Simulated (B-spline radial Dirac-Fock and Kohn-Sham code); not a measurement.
**The M4-N67N67 Auger spectrum of Np⁵⁺**

System: neptunium as Np⁵⁺, configuration [Rn] 5f2.

Calculated with an atomic code on a B-spline grid, using relaxed Dirac-Fock hole states (ΔSCF) with Breit and QED corrections and a finite nucleus. The two-hole levels come from diagonalising the Coulomb interaction among the jj configurations; intensities are independent-particle Coulomb rates. Kinetic energies are from the vacuum level. No correlation. Open outer shells are spectators and are not coupled to the holes.

```
kinetic energy (eV)  J  leading jj holes (weight)  leading LS term (weight)
             2895.3  0                N6N6 (0.93)                ¹S0 (0.70)
             2907.6  2                N6N6 (0.92)                ¹D2 (0.48)
             2912.8  4                N6N6 (0.99)                ³H4 (0.66)
             2914.7  1                N6N7 (1.00)                ³P1 (1.00)
             2916.3  6                N6N7 (0.97)                ¹I6 (0.96)
             2918.1  2                N6N7 (0.88)                ³P2 (0.57)
             2920.6  0                N7N7 (0.93)                ³P0 (0.70)
             2923.0  3                N6N7 (1.00)                ³F3 (1.00)
             2923.5  4                N6N7 (0.99)                ³F4 (0.36)
             2925.3  5                N6N7 (1.00)                ³H5 (1.00)
             2929.3  2                N7N7 (0.95)                ¹D2 (0.52)
             2934.6  4                N7N7 (1.00)                ³F4 (0.60)
             2936.2  6                N7N7 (0.97)                ³H6 (0.96)
```

The intensity is shared as follows: 2916.3 eV 50.9 %, 2912.8 eV 20.5 %, 2925.3 eV 11.1 %, 2923.5 eV 7.4 %, 2907.6 eV 4.3 %, 2923.0 eV 2.6 %, 2918.1 eV 1.0 %, 2895.3 eV 0.8 %, 2914.7 eV 0.5 %, 2936.2 eV 0.3 %, 2929.3 eV 0.3 %, 2934.6 eV 0.2 %, 2920.6 eV 0.0 %.

The strongest line, by its leading LS label ¹I6, lies at 2916.3 eV. The mean weight of the leading component is 0.96 in jj and 0.73 in LS coupling, so jj labels describe these levels better.
